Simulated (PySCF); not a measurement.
Al(H)(NCO)(OMe) (C2H4AlNO2), SMILES [O](C)[AlH][N]=C=O.

Geometry optimised at PBE-D3(BJ)/def2-SVP. The structure was generated by enumeration; whether it is a known compound was not checked. One conformer was computed; it need not be the lowest.

Two levels are set side by side: PBE/def2-TZVP (PySCF) and r2SCAN/def2-TZVP (PySCF). Same geometry, gas phase. Differences are taken from unrounded values.

| quantity | r2SCAN |
|---|---|
| orbital gap (eV) | 5.72 |
| highest occupied level (eV) | -7.18 |
| lowest empty level (eV) | -1.46 |
| dipole moment (D) | 1.66 |
| mean polarisability (bohr³) | 61.2 |

What does PBE give, and how far is it from r2SCAN? (An estimate is asked for; the answer gives what the named calculation found.)


```tsv
quantity	PBE	PBE minus r2SCAN
orbital gap (eV)	5.08	-0.65
highest occupied level (eV)	-6.88	0.31
lowest empty level (eV)	-1.80	-0.34
dipole moment (D)	1.67	0.01
mean polarisability (bohr³)	63.9	2.6
```

Rough cost on one machine, each run with all the roots and properties that it gave: r2SCAN against PBE about 4 times.
